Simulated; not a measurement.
Reaction (redistribution): `C[SiH2][SiH](N)Cl` + `N[SiH2]O[SiH](N)Cl` → `N[Si@@H](Cl)[Si@@H](N)Cl` + `C[SiH2]O[SiH2]N`

Computed with an electronic-structure code on PBE0-D4/def2-TZVP structures; ΔE is electronic, products minus reactants. CCSD(T)/CBS is the MP2 limit (def2-TZVPP, def2-QZVPP) plus CCSD(T) − MP2 in def2-TZVPP, frozen cores. DFT in def2-TZVPP. B3LYP here is the variant with VWN-RPA as its local correlation; programs differ in this. One conformer a species, not always the lowest.

```csv
level,ΔE (kJ/mol)
B3LYP,10.8
CCSD/CBS(def2),14.9
```

**Question.** What does CCSD(T)/CBS give? (Estimate.)

**Answer.** Computed: +15.3 kJ/mol. The listed levels differ from it by -4.5, -0.4 kJ/mol.

Largest T1 diagnostic among the species: 0.011.

CCSD(T)/CBS has its own doubt, a few kJ/mol and more with outer-core shells, so smaller differences from it don't rank the levels.

Wall-clock time of a run on species here: PBE0-D4/def2-TZVP vibrational analysis, 3.4 min. It ran on 4 threads of AMD EPYC 7B13. Shared host; development build.
